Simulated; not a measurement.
`C=CB(C)Cl` + HCl → `CB(Cl)Cl` + `C=C` at 600 K and 1 bar (ligand exchange at a B–C bond).

Gas-phase electronic energies from the program, PBE0-D4/def2-TZVP geometries. CBS: MP2 limit from def2 TZ/QZ plus the TZ coupled-cluster correction, frozen cores. This one scheme is used for every species. One conformer a species, not always the lowest.

```
    species  CCSD(T)/CBS energy (Eh)  H − E (kJ/mol)  S (J/(mol·K))
`C=CB(C)Cl`               -602.37873           280.8          432.7
        HCl               -460.38127            35.4          207.2
 `CB(Cl)Cl`               -984.30310           157.1          383.0
      `C=C`                -78.48111           161.6          257.2
```

H − E and S are ideal-gas, rigid-rotor, harmonic terms from PBE0-D4/def2-TZVP, for one conformer and one mirror image of each species. 1 Eh = 2625.50 kJ/mol, R = 8.31446 J/(mol·K).

By hand: ΔE, ΔH, ΔS and ΔG.

ΔE = (-984.30310) + (-78.48111) − (-602.37873) − (-460.38127) = -0.02421 Eh = -63.6 kJ/mol. Δ(H − E) = 157.1 + 161.6 − 280.8 − 35.4 = 2.5, so ΔH = -61.1 kJ/mol. ΔS = 383.0 + 257.2 − 432.7 − 207.2 = 0.3 J/(mol·K). ΔG = -61.1 − 600 × (0.3)/1000 = -61.3 kJ/mol.

By hand: the equilibrium constant, and the temperature at which ΔG would vanish if ΔH and ΔS stayed fixed.

log₁₀ K = −ΔG/(RT ln 10) = 5.3. ΔH and −TΔS have one sign here, so there is no such temperature. One of them is within its doubt of zero, so this could turn.

The number of gas molecules stays the same, so ΔS is small and ΔH decides. A doubt of 5 kJ/mol in ΔE shifts log₁₀ K by 0.4 here. Other conformers and mirror images would add mixing entropy, several J/(mol·K) or more a flexible species. Modes under 60 cm⁻¹, often nearly free rotors, make the harmonic entropy too high. These are equilibria of isolated gas molecules and say nothing of rates. Largest T1 diagnostic: 0.011 (customary marks: 0.02 for closed shells, 0.045 for open ones).

Wall times of runs on species here (2 to 11 atoms): PBE0-D4/def2-TZVP relaxation (4 runs), 0.65 to 82 s each; PBE0-D4/def2-TZVP vibrational analysis (4 runs), 1.5 s to 2 min each. They ran on 2 to 4 threads of various AMD EPYC and Arm Neoverse processors (where recorded). Some hosts were shared with other jobs. The program was a development build.
